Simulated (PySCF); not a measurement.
Cartesian coordinates in Å; atom numbers follow the order of the lines, from 1:
```xyz
17

Cu    0.0460    1.3540   -1.6258
S    -0.0629    1.4153    0.5910
C     1.2966    0.2311    1.0092
C     0.6239   -1.0737    1.4277
C    -0.6956   -1.1782    0.6720
C    -1.3826    0.1635    0.8520
H     1.9104    0.6744    1.8052
H     1.9185    0.1108    0.1123
H     1.2858   -1.9303    1.2299
H     0.4252   -1.0573    2.5119
H    -0.5092   -1.3501   -0.4015
H    -1.3241   -2.0019    1.0451
H    -2.1866    0.3564    0.1296
H    -1.7791    0.2918    1.8710
N     0.1197    1.0330   -3.4255
H     0.9469    1.4708   -3.8394
H    -0.6613    1.4897   -3.9043
```

Geometry: PBE0-D3(BJ)/def2-SVP; GIAO absolute shieldings from PySCF 2.14, gas phase, non-relativistic, averaged over equivalent atoms.

At PBE0/pcSseg-1 (pcSseg-2 on Cu) (232 basis functions, 93 s wall time on 1 thread of an Arm Neoverse V1, shared host):
```tsv
atoms	σ (ppm)
Cu1	855.3
S2	520.7
C3/C6	144.3
C4/C5	150.9
H7/H8/H13/H14	28.32
H9/H10/H11/H12	29.20
H16/H17	32.93
N15	292.7
```

Task: What do these become at B3LYP/pcSseg-1 (pcSseg-2 on Cu)?

Result: 
```tsv
atoms	σ at B3LYP/pcSseg-1 (pcSseg-2 on Cu)	change
Cu1	813.5	-41.8
S2	488.7	-32.0
C3/C6	137.7	-6.6
C4/C5	144.6	-6.3
H7/H8/H13/H14	28.43	+0.11
H9/H10/H11/H12	29.31	+0.11
H16/H17	32.97	+0.04
N15	288.4	-4.3
```

The largest change is at Cu1 (Cu bonded to N, S). Cost: 232 basis functions, 49 s wall time on 1 thread of an Arm Neoverse V1, shared host.
